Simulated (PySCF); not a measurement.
The vertical singlet excitations below were computed for one of the candidates. Theory: PySCF 2.14.0, density-fitted response routines, TDDFT wB97X-D/def2-SVPD, vertical, gas phase, core orbitals frozen in the response. Geometries: PBE0-D3(BJ)/def2-SVP, one conformer each. Relativistic effects are left out although some hold elements past zinc.

```
state  ν̃ (cm⁻¹)       f   main configurations (H = HOMO, L = LUMO)
   S1      48080  0.0022                 H→L+3 (43%), H-1→L+1 (10%)
   S2      49880   0.036    H-1→L+3 (25%), H→L+1 (23%), H→L+4 (11%)
   S3      50070  0.0013  H-1→L+1 (26%), H→L+3 (16%), H-1→L+4 (13%)
   S4      53260   0.213                                  H→L (70%)
   S5      55810   0.102                   H→L+2 (48%), H→L+1 (15%)
   S6      56290   0.019      H→L+4 (18%), H→L+3 (13%), H→L+2 (12%)
   S7      57000   0.045    H-1→L (25%), H-1→L+2 (16%), H→L+2 (12%)
   S8      57060   0.104     H-1→L (18%), H→L+1 (17%), H-2→L+1 (9%)
   S9      58820   0.052    H-2→L+2 (31%), H-2→L (20%), H→L+4 (11%)
  S10      59650   0.236    H-2→L (28%), H-2→L+1 (19%), H→L+6 (12%)
```

Orbital energies (eV): HOMO-3 -10.58, HOMO-2 -9.79, HOMO-1 -9.48, HOMO -9.02, LUMO 1.34, LUMO+1 1.54, LUMO+2 1.72.

Task: Which structure fits?
A. `CC#[C][GeH2][GeH2][GeH3]`
B. `[NH2][GeH2][C](=O)O`
C. `C=C(C)[C@@H]1C[C@H]1[GeH3]`

Result: A. Its S1 lies at 5.96 eV; the nearest of the others has S1 at 6.44 eV. S1 is HOMO→LUMO+3 (43%), HOMO-1→LUMO+1 (10%). Löwdin shares by element: HOMO carbon 40% or more, germanium 34% or more (atoms not listed hold the other 25%); LUMO germanium 55%, hydrogen 9% or more (atoms not listed hold the other 36%). At the same level the other candidates give, for their lowest levels:
- `C=C(C)[C@@H]1C[C@H]1[GeH3]`: 6.44 eV (f 0.321); 6.82 eV (f 0.022); 7.35 eV (f 0.006); 7.49 eV (f 0.002); 7.75 eV (f 0.019); T1 4.15 eV; HOMO -8.52, LUMO 1.92 eV
- `[NH2][GeH2][C](=O)O`: 4.96 eV (f 0.008); 6.38 eV (f 0.034); 7.08 eV (f 0.087); 7.44 eV (f 0.062); 7.82 eV (f 0.017); T1 4.35 eV; HOMO -9.21, LUMO 0.97 eV

The values belong to the conformer `[CH3:1][C:2]#[C:3][GeH2:4][GeH2:5][GeH3:6]`: C3–Ge4–Ge5–Ge6 -43°.
Triplets come from the Tamm–Dancoff approximation.

Run times: 3 timed runs behind this (TDDFT wB97X-D/def2-SVPD; inputs of 10 to 19 atoms) took 40 s to 7.7 min of wall time each, on one thread of Arm Neoverse V1 or Arm Neoverse V2 (where recorded). Some hosts were shared with other jobs, which can slow a run.
